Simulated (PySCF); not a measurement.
The numbers are results of PBE-D3(BJ)/def2-TZVP // B3LYP-D3(BJ)/def2-TZVP in PySCF, not measurements. All species are isolated molecules in the gas phase. One relaxed conformer stands for a flexible species; it need not be the lowest. Delta-SCF ions had no search for a lower state. Excitations are Tamm–Dancoff values on a coarser integration grid. The basis has no diffuse functions, so Rydberg states are missing or too high.

Reference species (SMILES): `[SiH]([SiH]=[SiH2])(O)O` (neutral, multiplicity 1).

```
Quantity                                       Result
-------------------------------------------  --------
brightest of the four lowest singlets (TDA)   4.03 eV
LUMO                                         -2.83 eV
HOMO–LUMO gap                                 2.42 eV
vertical ionisation energy (Delta-SCF)        7.84 eV
```

Changed species: `O[SiH]1[SiH2]O[SiH2]1` (H–O–Si–Si torsion 44°).

### Question
Give the shifts of the brightest of the four lowest singlets (TDA), LUMO, HOMO–LUMO gap and vertical ionisation energy (Delta-SCF).

### Answer
the brightest of the four lowest singlets (TDA) increases by 0.72 eV, to 4.75 eV; the LUMO rises by 0.83 eV, to -2.00 eV; the HOMO–LUMO gap rises by 1.53 eV, to 3.95 eV; the vertical ionisation energy (Delta-SCF) increases by 0.82 eV, to 8.66 eV.
